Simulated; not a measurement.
Values are calculated unless marked as measured or tabulated.
Species: the protactinium ion Pa56+. Configuration: [Ar] 3d10 4s2 4p5 (the NIST ground configuration).

Code: a radial shooting solver on a logarithmic mesh with Libxc functionals. Model: Dirac Kohn-Sham, BLYP, spin-unpolarised, spherical densities, finite nucleus; open shells fill j = l - 1/2 first; Fermi nuclear charge, rms radius 5.6995 fm.

Energy parts (eV):
part                       energy
total                  -675460.68
kinetic                 835245.43
electron-nucleus      -1622275.03
Hartree                 120917.22
exchange-correlation     -9348.31

Orbitals (lengths in bohr, moments of r in powers of bohr; <r^-3> diverges for s and p1/2):
orbital,occ.,eigenvalue (eV),<r^-3>,<1/r>,<r^4>
1s1/2,2,-115808.4,-,120.1,2.080e-07
2s1/2,2,-24101.56,-,30.34,0.00002819
2p1/2,2,-23375.01,-,30.31,0.00001614
2p3/2,4,-19741.10,34060,22.53,0.00002986
3s1/2,2,-8281.802,-,11.24,0.0009422
3p1/2,2,-7957.926,-,11.15,0.0007933
3p3/2,4,-7092.873,8764,9.097,0.001214
3d3/2,4,-6587.616,1560,8.977,0.0007522
3d5/2,6,-6408.559,1211,8.559,0.0008491
4s1/2,2,-3967.009,-,5.388,0.01335
4p1/2,2,-3823.175,-,5.313,0.01285
4p3/2,3,-3530.344,3082,4.601,0.01754

The highest occupied level is 4p3/2 at -3530.3 eV. Summed over all electrons, <r^2> = 1.176 bohr^2, which gives a Langevin (diamagnetic) susceptibility term of -0.932 x 10^-6 cm^3/mol. For comparison, the ionisation energy in NIST's Atomic Spectra Database is 3558 eV (theoretical). In exact Kohn-Sham theory the highest level is minus the ionisation energy, but local and semilocal functionals leave it too shallow, through self-interaction and a potential that decays too fast; potentials with the right tail come closer.

Beside tabulated values, note that spin-unpolarised runs miss the spin-polarisation part of the exchange energy of open shells.

Cost: the calculation behind this took 0.09 s of wall time on one thread (processor not recorded).
